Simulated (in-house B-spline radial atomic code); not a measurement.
Settings and results of a run for Rn⁶⁺. Computed with a B-spline radial code for spherical atoms: scalar-relativistic (X2C) TPSSh, spin-polarised, spherical fractional occupations, Fermi nucleus of rms radius 5.6915 fm.

Command:
```bash
python run_scf.py task.json out
```
Settings (nuclear radius in fm, mass in u):
```
Z                86
configuration    [Xe] 4f14 5d10 6s2
hamiltonian      x2c
method           tpssh
spin_polarised   True
nucleus          fermi
rms_radius       5.6915
atomic_mass      222.01758
speed_of_light   137.035999084
```

Output (hartree, bohr):
```
 radial grid: 68 intervals, B-splines of order 8, outer radius 28.6567 bohr

 iter        energy (Eh)    residual
    1      -23553.972679    1.50e-01
    2      -23553.979385    2.31e-03
    3      -23553.979408    7.95e-04
    4      -23553.979409    3.52e-04
    5      -23553.979409    3.51e-05
    6      -23553.979409    2.41e-06
    7      -23553.979409    6.72e-07

 total energy                    -23553.97941
 kinetic                           27939.4731
 electron-nucleus                 -59852.9710
 Hartree                            8786.3926
 exact exchange                      -42.1379
 exchange-correlation               -384.7362

 orbital      occ     eigenvalue          <r>       <r^2>       <1/r>       r_max
 1s up      1.000     -3614.9947    0.0141413 0.000285708     123.872    0.008086
 1s down    1.000     -3614.9947    0.0141413 0.000285708     123.872    0.008086
 2s up      1.000      -660.8375    0.0622883   0.0046658     29.3718     0.05319
 2s down    1.000      -660.8375    0.0622883   0.0046658     29.3718     0.05319
 2p up      3.000      -564.2546    0.0572471   0.0040295     22.6499     0.04411
 2p down    3.000      -564.2546    0.0572471   0.0040295     22.6499     0.04411
 3s up      1.000      -164.4335     0.162454   0.0303498     10.4618      0.1508
 3s down    1.000      -164.4335     0.162454   0.0303498     10.4618      0.1508
 3p up      3.000      -136.9032     0.164853   0.0316432     8.70318      0.1514
 3p down    3.000      -136.9032     0.164853   0.0316432     8.70318      0.1514
 3d up      5.000      -108.9217     0.150536   0.0265156     7.95975      0.1238
 3d down    5.000      -108.9217     0.150536   0.0265156     7.95975      0.1238
 4s up      1.000       -41.3966     0.356547    0.143604      4.3765       0.338
 4s down    1.000       -41.3966     0.356547    0.143604      4.3765       0.338
 4p up      3.000       -32.3021     0.380138    0.164289     3.74234      0.3569
 4p down    3.000       -32.3021     0.380138    0.164289     3.74234      0.3569
 4d up      5.000       -21.8446     0.398648    0.183225     3.32746      0.3625
 4d down    5.000       -21.8446     0.398648    0.183225     3.32746      0.3625
 5s up      1.000       -10.0778     0.770962    0.664718     1.84313       0.722
 5s down    1.000       -10.0778     0.770962    0.664718     1.84313       0.722
 5p up      3.000        -7.3969     0.867051    0.844277     1.55838       0.799
 5p down    3.000        -7.3969     0.867051    0.844277     1.55838       0.799
 4f up      7.000       -10.6633      0.40712    0.196189     2.95051      0.3211
 4f down    7.000       -10.6633      0.40712    0.196189     2.95051      0.3211
 5d up      5.000        -4.2876      1.05466     1.26434     1.24287      0.9303
 5d down    5.000        -4.2876      1.05466     1.26434     1.24287      0.9303
 6s up      1.000        -3.1309      1.68463     3.15187    0.787907       1.575
 6s down    1.000        -3.1309      1.68463     3.15187    0.787907       1.575
```

Cost of the run: 1.2 s on 1 thread of Arm Neoverse N1 (shared host).

One-electron X2C: radii and densities carry no picture-change correction, so inner-shell <1/r> comes out high (for 1s by about 2 % at Z = 33, 5 % at 54, 10 % at 75, 30 % at 118) and <r> low.
